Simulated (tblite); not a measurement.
Species: C₆H₁₃BNP.
SMILES with atom numbers: `[CH2:1]=[CH:2][CH2:3]/[CH:4]=[C:5](/[CH3:6])[B:7]([NH2:8])[PH2:9]` (hydrogens: H10, H11 on C1; H12 on C2; H13, H14 on C3; H15 on C4; H16, H17, H18 on C6; H19, H20 on N8; H21, H22 on P9)

Computed with GFN2-xTB (tblite), gas phase: L-BFGS steps from a force-field or distance-geometry start until the largest atomic force falls under 0.01 eV/Å.

Step 23: E = -710.2966 eV
```
atom  x, y, z in Å  |  force x, y, z in eV/Å
C1      3.7898    0.1404    0.9110   -0.023  -0.008  -0.033
C2      2.4988   -0.1392    0.9438    0.092   0.047   0.051
C3      1.4482    0.5686    0.1424    0.050  -0.026   0.035
C4      0.6137   -0.3932   -0.6426   -0.024  -0.071   0.023
C5     -0.7158   -0.5187   -0.6477   -0.053  -0.061   0.065
C6     -1.3314   -1.5980   -1.5078    0.031   0.007  -0.039
B7     -1.7292    0.3381    0.1884    0.001  -0.080   0.051
N8     -2.9362   -0.2081    0.5974   -0.062   0.083   0.022
P9     -1.3914    2.1485    0.7289   -0.022   0.069  -0.011
H10     4.5073   -0.3801    1.5261   -0.062   0.004  -0.040
H11     4.1923    0.9083    0.2684   -0.035  -0.012   0.011
H12     2.1343   -0.9138    1.6046   -0.061  -0.034   0.000
H13     1.9354    1.2593   -0.5493    0.028   0.077  -0.036
H14     0.8227    1.1500    0.8285   -0.014   0.003  -0.016
H15     1.2034   -1.0700   -1.2504    0.066  -0.038  -0.072
H16    -1.9659   -2.2420   -0.9035   -0.029  -0.059   0.013
H17    -1.9543   -1.1535   -2.2850    0.027  -0.019   0.024
H18    -0.5733   -2.2224   -1.9772    0.013   0.065  -0.035
H19    -3.6009    0.3084    1.1515   -0.010  -0.012  -0.004
H20    -3.2456   -1.1478    0.4136    0.067  -0.027  -0.008
H21    -2.6991    2.5918    0.5842    0.008   0.034  -0.028
H22    -1.0133    2.5928   -0.5269    0.011   0.058   0.026
```

Step 24: E = -710.2986 eV
```
atom  x, y, z in Å  |  force x, y, z in eV/Å
C1      3.7892    0.1400    0.9103   -0.009  -0.006  -0.024
C2      2.4984   -0.1391    0.9447    0.055   0.043   0.043
C3      1.4483    0.5696    0.1421    0.039  -0.039   0.022
C4      0.6137   -0.3958   -0.6414    0.006  -0.044   0.017
C5     -0.7161   -0.5212   -0.6431   -0.019  -0.066   0.016
C6     -1.3307   -1.5982   -1.5082    0.013  -0.012  -0.011
B7     -1.7292    0.3383    0.1914    0.011  -0.102   0.030
N8     -2.9351   -0.2088    0.6015   -0.048   0.042  -0.019
P9     -1.3923    2.1488    0.7281    0.002   0.079   0.020
H10     4.5067   -0.3807    1.5247   -0.053  -0.003  -0.034
H11     4.1922    0.9084    0.2684   -0.043  -0.015   0.011
H12     2.1323   -0.9154    1.6047   -0.042   0.000  -0.023
H13     1.9356    1.2611   -0.5517    0.001   0.034   0.006
H14     0.8210    1.1508    0.8283    0.010  -0.011  -0.040
H15     1.2053   -1.0713   -1.2522    0.026  -0.004  -0.035
H16    -1.9645   -2.2459   -0.9058   -0.024  -0.046   0.002
H17    -1.9541   -1.1534   -2.2851    0.032  -0.013   0.037
H18    -0.5723   -2.2212   -1.9795    0.014   0.075  -0.029
H19    -3.6044    0.3083    1.1467   -0.045   0.023   0.037
H20    -3.2440   -1.1488    0.4166    0.075  -0.022  -0.005
H21    -2.6966    2.5961    0.5823   -0.027   0.033  -0.024
H22    -1.0138    2.5977   -0.5245    0.025   0.051   0.003
```

Step 25: E = -710.3009 eV
```
atom  x, y, z in Å  |  force x, y, z in eV/Å
C1      3.7884    0.1394    0.9087    0.014  -0.005  -0.005
C2      2.4982   -0.1379    0.9459   -0.023   0.024   0.022
C3      1.4487    0.5706    0.1420    0.011  -0.037  -0.007
C4      0.6134   -0.3994   -0.6390    0.033  -0.013   0.009
C5     -0.7171   -0.5255   -0.6381    0.039  -0.054  -0.018
C6     -1.3294   -1.5991   -1.5094   -0.011  -0.039   0.033
B7     -1.7305    0.3362    0.1944    0.040  -0.066   0.009
N8     -2.9348   -0.2105    0.6066   -0.092   0.030  -0.020
P9     -1.3935    2.1492    0.7271    0.019   0.068   0.044
H10     4.5041   -0.3825    1.5224   -0.019  -0.018  -0.015
H11     4.1922    0.9083    0.2690   -0.041  -0.002  -0.004
H12     2.1294   -0.9167    1.6035   -0.017   0.034  -0.039
H13     1.9348    1.2631   -0.5552   -0.027  -0.020   0.054
H14     0.8198    1.1529    0.8275    0.029  -0.027  -0.059
H15     1.2071   -1.0732   -1.2529   -0.017   0.031   0.003
H16    -1.9615   -2.2523   -0.9095   -0.013  -0.030  -0.016
H17    -1.9536   -1.1538   -2.2850    0.024   0.002   0.039
H18    -0.5697   -2.2175   -1.9841    0.022   0.068  -0.025
H19    -3.6127    0.3115    1.1375   -0.022   0.002   0.036
H20    -3.2387   -1.1534    0.4262    0.069  -0.005   0.002
H21    -2.6940    2.6046    0.5813   -0.049   0.023  -0.027
H22    -1.0110    2.6056   -0.5206    0.030   0.036  -0.015
```

Step 26: E = -710.3025 eV
```
atom  x, y, z in Å  |  force x, y, z in eV/Å
C1      3.7878    0.1389    0.9075    0.018  -0.004   0.010
C2      2.4981   -0.1368    0.9474   -0.065   0.002   0.002
C3      1.4494    0.5703    0.1420   -0.016  -0.023  -0.029
C4      0.6140   -0.4024   -0.6374    0.044   0.005   0.000
C5     -0.7167   -0.5296   -0.6345    0.055  -0.032  -0.019
C6     -1.3287   -1.6000   -1.5096   -0.020  -0.050   0.057
B7     -1.7298    0.3331    0.1980    0.029  -0.003   0.006
N8     -2.9365   -0.2098    0.6090   -0.025  -0.022  -0.066
P9     -1.3943    2.1515    0.7268    0.022   0.036   0.044
H10     4.5020   -0.3837    1.5205    0.014  -0.033   0.004
H11     4.1910    0.9082    0.2692   -0.032   0.013  -0.019
H12     2.1269   -0.9172    1.6023    0.000   0.046  -0.037
H13     1.9341    1.2644   -0.5562   -0.036  -0.052   0.069
H14     0.8194    1.1533    0.8259    0.026  -0.031  -0.055
H15     1.2085   -1.0741   -1.2544   -0.034   0.045   0.021
H16    -1.9601   -2.2568   -0.9120   -0.006  -0.024  -0.024
H17    -1.9529   -1.1541   -2.2842    0.011   0.017   0.037
H18    -0.5681   -2.2140   -1.9870    0.034   0.047  -0.028
H19    -3.6173    0.3123    1.1337   -0.051   0.024   0.063
H20    -3.2344   -1.1553    0.4304    0.053   0.008   0.012
H21    -2.6937    2.6098    0.5798   -0.050   0.010  -0.029
H22    -1.0092    2.6114   -0.5188    0.028   0.021  -0.017
```

Q: Estimate the geometry and energy of step 27. (The exact step hangs on the optimiser's Hessian estimate; all steps are aligned on step 26, rigid shifts and turns removed.)

A: E = -710.3040 eV, largest force 0.083 eV/Å
```
atom  x, y, z in Å  |  force x, y, z in eV/Å
C1      3.7873    0.1383    0.9064    0.015  -0.001   0.020
C2      2.4973   -0.1352    0.9487   -0.070  -0.018  -0.021
C3      1.4496    0.5696    0.1416   -0.032  -0.008  -0.032
C4      0.6149   -0.4050   -0.6358    0.022   0.015  -0.010
C5     -0.7159   -0.5339   -0.6315    0.049  -0.002   0.005
C6     -1.3281   -1.6019   -1.5093   -0.011  -0.038   0.057
B7     -1.7293    0.3303    0.2012    0.024   0.053   0.000
N8     -2.9383   -0.2096    0.6103   -0.022  -0.007  -0.052
P9     -1.3945    2.1541    0.7276    0.005   0.004   0.022
H10     4.5002   -0.3857    1.5187    0.031  -0.035   0.012
H11     4.1896    0.9084    0.2691   -0.024   0.016  -0.024
H12     2.1243   -0.9169    1.6004    0.006   0.041  -0.020
H13     1.9327    1.2648   -0.5563   -0.026  -0.058   0.054
H14     0.8195    1.1536    0.8233    0.005  -0.023  -0.033
H15     1.2092   -1.0744   -1.2550   -0.028   0.037   0.018
H16    -1.9589   -2.2622   -0.9149    0.004  -0.025  -0.026
H17    -1.9520   -1.1541   -2.2825   -0.002   0.027   0.036
H18    -0.5654   -2.2095   -1.9908    0.035   0.021  -0.024
H19    -3.6235    0.3142    1.1299   -0.007  -0.013   0.033
H20    -3.2290   -1.1583    0.4362    0.032   0.019   0.018
H21    -2.6937    2.6155    0.5779   -0.032  -0.007  -0.027
H22    -1.0066    2.6175   -0.5168    0.024   0.003  -0.006
```

The energy changes by -0.0015 eV. The first-order estimate −F·Δx gives -0.0021 eV and the mean of the old and new forces, exact on a quadratic surface, -0.0015 eV. The step makes an angle of 67° with the force vector and moves no atom by more than 0.008 Å.

The cost below is that of the whole relaxation. On one thread, Arm Neoverse N1 (aarch64), no GPU, shared host, this took 2.9 s of wall time.
